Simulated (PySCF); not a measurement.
CAuO, charge +1, triplet, at a GFN2-xTB geometry of the parent state (such geometries of metal compounds can be far from the true shape) (the multiplicity is a formal guess) (core potentials on Au).

Here is a job for PySCF.
```python
from pyscf import gto, scf, dft

mol = gto.M(
    atom='''
Au   -0.22153076   -0.21877232   -0.20724330
O     1.67990417    1.20170291    1.42540504
C     0.67694946    1.27823174    0.82816337
''',
    basis='def2-sv(p)',
    ecp={'Au': 'def2-sv(p)'},
    charge=1,
    spin=2,
    verbose=5,
)

mf = dft.ROKS(mol)
mf.xc = 'lda,vwn'
mf.kernel()
```

Problem. What is the computed Mulliken (on the basis functions themselves) charges in atom order (SVWN5/def2-SV(P))?

Solution. Au1 0.73, O2 0.13, C3 0.14

Problem. Predict the nuclear repulsion energy from SVWN5/def2-SV(P).

Solution. 79.3540 Eh

These values belong to the state on which the SCF converged, which isn't shown to be the lowest.
